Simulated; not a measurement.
## Energy profile

The step: GaCl₃ ([Cl][Ga]([Cl])[Cl]) + CH₄ → CH₃Cl₂Ga ([CH3][Ga]([Cl])[Cl]) + HCl; bonds formed: Ga1–C6, Cl2–H5; bonds broken: Ga1–Cl2, H5–C6 (atoms numbered as in the saddle structure below).

Ga1  (-0.661, -0.270, -0.785)
Cl2  (1.079, 1.162, -1.653)
Cl3  (-0.452, -2.208, -1.649)
Cl4  (-2.534, 0.741, -0.910)
H5  (0.904, 0.672, -0.227)
C6  (0.328, -0.010, 1.018)
H7  (1.297, 0.459, 1.248)
H8  (-0.409, 0.505, 1.634)
H9  (0.448, -1.051, 1.324)
(Å)

Electronic energies by CCSD(T) at an estimated basis limit (MP2 extrapolated from triple and quadruple zeta, plus CCSD(T) − MP2 in triple zeta), on PBE0-D4/def2-TZVP structures; CH4Cl3Ga, singlet; no counterpoise correction. Computed with an electronic-structure code (basis: def2-TZVPP and def2-QZVPP); correlated methods freeze the cores. Filled d shells of the heavier atoms are correlated. The def2 sets are not built for correlating such inner shells, so the correlated values are less sure here. Extrapolation: Hartree–Fock as exp(−7.88 √X), correlation as X^−2.97.

(1) Give the profile in kcal/mol, counted from the separated reactants. (To be estimated.)

The T1 diagnostic stays at or below 0.011.

## Answers

(1) The calculation gives:
```json
{"point": "separated: GaCl3 (linked as [Cl][Ga]([Cl])[Cl]; Ga1, Cl2, Cl3, Cl4; singlet) + CH4 (H5, C6, H7, H8, H9; singlet)", "kcal/mol": "0.00"}
{"point": "start structure", "kcal/mol": "-2.77"}
{"point": "saddle", "kcal/mol": "39.99"}
{"point": "end structure", "kcal/mol": "18.30"}
{"point": "separated: CH3Cl2Ga (linked as [CH3][Ga]([Cl])[Cl]; Ga1, Cl3, Cl4, C6, H7, H8, H9; singlet) + HCl (Cl2, H5; singlet)", "kcal/mol": "24.48"}
```

For scale, one of the runs: CCSD(T)/def2-TZVPP, 261 basis functions, launched by `dft run in.yaml --threads 8 --pin off --events-out ev --progress --plain --max-ram 19148MiB`. The run took 2.3 min on 8 CPU threads of an Arm Neoverse V2 (shared host), with 5.8 GiB of host memory at its peak.
